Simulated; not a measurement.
Results of a calculation; reference values are marked as such.
All-electron atom: neutral oganesson in [Rn] 5f14 6d10 7s2 7p6 (a chosen configuration; the ground configuration is not known). Code: a radial shooting solver on a logarithmic mesh with Libxc functionals. Model: scalar-relativistic Kohn-Sham, AM05, spin-polarised, spherical densities, point nucleus.

Unscreened Slater integrals over Kohn-Sham orbitals (eV). They are taken over the spin-up orbitals.

integral,value
"F0(7p,7p)",9.1324
"F2(7p,7p)",4.9438
"F0(7p,7s)",10.639
"G1(7p,7s)",4.8158
"F0(7p,6d)",11.211
"F2(7p,6d)",3.8160
"G1(7p,6d)",1.4523
"G3(7p,6d)",1.2255
"F0(7s,7s)",13.835
"F0(7s,6d)",15.538
"G2(7s,6d)",5.2314
"F0(6d,6d)",18.841
"F2(6d,6d)",10.179
"F4(6d,6d)",6.9360

Timing: the calculation behind this took 0.48 s of wall time on one thread (processor not recorded).
